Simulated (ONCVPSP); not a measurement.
## Before and after: ONCV potential for Pu

ONCVPSP 4.0.1 input, shortened (lines: element, Z, core and valence counts, functional; n l f; lmax; l rc ep ncon nbas qcut; lloc lpopt rc5 dvloc0; l nproj debl; icmod fcfact rcfact), PBE, scalar-relativistic:

```
  Pu 94.00   13    5        4      upf
    1    0    2.00
    2    0    2.00
    2    1    6.00
    3    0    2.00
    3    1    6.00
    3    2   10.00
    4    0    2.00
    4    1    6.00
    4    2   10.00
    4    3   14.00
    5    0    2.00
    5    1    6.00
    5    2   10.00
    5    3    6.00
    6    0    2.00
    6    1    6.00
    7    0    1.00
    7    1    1.00
    3
    0    2.50    0.00    4    7    5.30
    1    2.50    0.00    4    8    4.40
    2    2.50    0.13    3    7    4.10
    3    1.30    0.00    3    8    7.60
    4    5    0.90    0.00
    0    3    3.10
    1    2    2.40
    2    1    0.60
    3    1    3.00
    0    0.00    0.00
```

In the d channel the program set the typed energies aside and used 0.050 Ha.

All-electron outer shells of the reference configuration (PBE, scalar-relativistic, ld1.x):

| shell | level (eV) | outermost node (bohr) | outermost maximum (bohr) |
| --- | --- | --- | --- |
| 5d | -107.46 | 0.41 | 0.76 |
| 6s | -50.58 | 0.75 | 1.29 |
| 6p | -23.94 | 0.85 | 1.56 |
| 7s | -4.79 | 1.69 | 3.43 |
| 5f | -3.48 | 0.42 | 0.99 |
| 7p | -1.67 | 2.17 | 5.05 |

Change: local potential polynomial inside 1.25 bohr (lpopt 5, dvloc0 2 Ha).

Cutoffs: the cutoffs (Ha) at which the residual kinetic energy of the hardest occupied pseudo-wave falls to 1 and 0.1 mHa per electron; they do not see the model core or the augmentation charge, which bear on the density cutoff. Errors are all-electron minus pseudo energies relative to the spin-unpolarised reference configuration.

Question: What does the change do?

Answer: The bound ghosts move from d, p, s to s; the lowest positive-energy flag moves from s at 189.1 eV to p at 26.3 eV; the number of tests with a reliable result goes from 4 to 2; the range in which the p phases agree narrows (upper end 3.8 → 0.8). In the separable form a ghost depends on how the local part lies against the semilocal potential of the channel, so the choice of the local part can create or remove one.

```tsv
quantity	base	changed
bound ghosts	s, p, d	s
GHOST(+) flags under 300 eV	s at 189.1 eV	p at 26.3 eV, d at 34.4 eV
tests with a reliable result	4 of 4	2 of 4
error for 5f6 6s2 6p6 7s1 7p0, meV [ΔE 3.32 eV]	-2.5	-2.5
error for 5f6 6s2 6p6 7s0 7p0, meV [ΔE 15.04 eV]	-9.6	-9.3
s: phases at 2.54 bohr within 0.05 rad from the reference energy up to (Ha; the scan ends near 5)	4.9	to the end of the scan
p: phases at 2.54 bohr within 0.05 rad from the reference energy up to (Ha; the scan ends near 5)	3.8	0.8
d: phases at 2.54 bohr within 0.05 rad from the reference energy up to (Ha; the scan ends near 5)	1.7	0.9
f: phases at 1.32 bohr within 0.05 rad from the reference energy up to (Ha; the scan ends near 5)	4.0	3.8
```

 A true bound ghost makes a file unfit for plane-wave use even where its test errors are small: the radial tests pick states by their node count and pass the ghost by.

The phases are scanned on a grid, which can step over a narrow ghost, so a range of agreement may be shorter than given.

Time and hardware: of two timed runs behind this, the shorter needed 7.7 s of wall time and the longer 8.2 s, on one thread (processor not recorded).
